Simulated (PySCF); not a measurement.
**²⁹Si chemical shifts**

Computed data (PySCF): geometry from PBE0-D3(BJ)/def2-SVP, shieldings: GIAO PBE0/pcSseg-1. No solvent, relativity neglected, one computed conformer, one averaged value for each set of equivalent atoms.

Shieldings were converted by a linear fit to measured shifts: ²⁹Si: δ = 279.39 − 0.832σ (rms 9.7 ppm, 87 shifts, 23.4 ppm with the 5 outliers that the fit left out vs TMS, solution or neat liquid). A few per cent of atoms miss by over 2 rms, more outside the fitted compound classes.

Task: Give the ²⁹Si shifts of `CN[SiH3]`, `CCN[SiH2][SiH3]`, `CN[SiH2][SiH2]C`, `C[SiH](C)[SiH2]N`, `CN(C)[SiH2][SiH3]`, `CC[Si@@H](N)[SiH3]`, `[SiH3][As]([SiH3])[SiH3]`, `F[SiH](F)F`, `CC[SiH2][SiH2]N`.

Result: 
| compound | environment | δ (ppm) |
| --- | --- | --- |
| CN[SiH3] | silicon bonded to N, 3 H | -56.6 |
| [CH3:1][CH2:2][NH:3][SiH2:4][SiH3:5] | Si4: silicon bonded to N, Si, 2 H | -54.2 |
| [CH3:1][CH2:2][NH:3][SiH2:4][SiH3:5] | Si5: silicon bonded to Si, 3 H | -105.9 |
| [CH3:1][NH:2][SiH2:3][SiH2:4][CH3:5] | Si3: silicon bonded to N, Si, 2 H | -48.9 |
| [CH3:1][NH:2][SiH2:3][SiH2:4][CH3:5] | Si4: silicon bonded to C, Si, 2 H | -74.9 |
| [CH3:1][SiH:2]([CH3:3])[SiH2:4][NH2:5] | Si2: silicon bonded to 2 C, Si, H | -49.2 |
| [CH3:1][SiH:2]([CH3:3])[SiH2:4][NH2:5] | Si4: silicon bonded to N, Si, 2 H | -52.5 |
| [CH3:1][N:2]([CH3:3])[SiH2:4][SiH3:5] | Si4: silicon bonded to N, Si, 2 H | -41.1 |
| [CH3:1][N:2]([CH3:3])[SiH2:4][SiH3:5] | Si5: silicon bonded to Si, 3 H | -113.8 |
| [CH3:1][CH2:2][Si@@H:3]([NH2:4])[SiH3:5] | Si3: silicon bonded to C, N, Si, H | -31.4 |
| [CH3:1][CH2:2][Si@@H:3]([NH2:4])[SiH3:5] | Si5: silicon bonded to Si, 3 H | -103.6 |
| [SiH3][As]([SiH3])[SiH3] | silicon bonded to As, 3 H (×3) | -65.6 |
| F[SiH](F)F | silicon bonded to 3 F, H | -66.8 |
| [CH3:1][CH2:2][SiH2:3][SiH2:4][NH2:5] | Si4: silicon bonded to N, Si, 2 H | -56.0 |
| [CH3:1][CH2:2][SiH2:3][SiH2:4][NH2:5] | Si3: silicon bonded to C, Si, 2 H | -69.0 |

Relativistic effects, spin–orbit coupling among them, are left out; they matter for the fourth-row atoms present and their neighbours.

Run times: 9 timed runs behind this (PBE0/pcSseg-1 NMR shielding; inputs of 5 to 16 atoms) took 3.3 to 30 s of wall time each (median 15 s), on one thread of various Arm Neoverse processors (where recorded). Some hosts were shared with other jobs, which can slow a run.
